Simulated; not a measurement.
`[CH]=C[SiH](F)Cl` radical. The species carries charge 0 and has multiplicity 2.

Cartesian coordinates in Å:
```
C 1.1347 0.7173 1.2270
C -0.0388 0.7404 0.6575
Si -0.3816 -0.4559 -0.7100
F -0.6828 0.3261 -2.0625
Cl -2.0394 -1.5680 -0.2849
H 2.0534 0.1536 1.1295
H -0.8105 1.4416 0.9782
H 0.7651 -1.3550 -0.9349
```

Problem. List the harmonic frequencies (cm⁻¹, unscaled) at PBE0-D4/def2-TZVP. (Best estimate.)

Solution. Computed: 65, 176, 203, 240, 337, 553, 622, 722, 811, 822, 882, 893, 914, 1155, 1649, 2278, 3117, 3239.

Problem. Is this a minimum?

Solution. Yes, all 18 modes are real.

Problem. Give the ideal-gas thermochemistry at 298.15 K and 1 bar (rigid rotor, harmonic oscillator; point group C1, symmetry number 1).

Solution. Zero-point energy 111.7 kJ/mol; H(298) − E = 131.1 kJ/mol; entropy 345.9 J/(mol·K), of which translation 167.4, rotation 114.4, vibration 58.3, electronic 5.8; G(298) − E = 28.0 kJ/mol. Modes under 100 cm⁻¹ are hindered rotations or soft bends, so the harmonic entropy is rough.

Wall times of runs on this molecule (8 atoms): PBE0-D4/def2-TZVP relaxation, 36 s; PBE0-D4/def2-TZVP vibrational analysis, 1.7 min. They ran on 4 threads of Arm Neoverse V2. The hosts were shared, and the program was a development build.
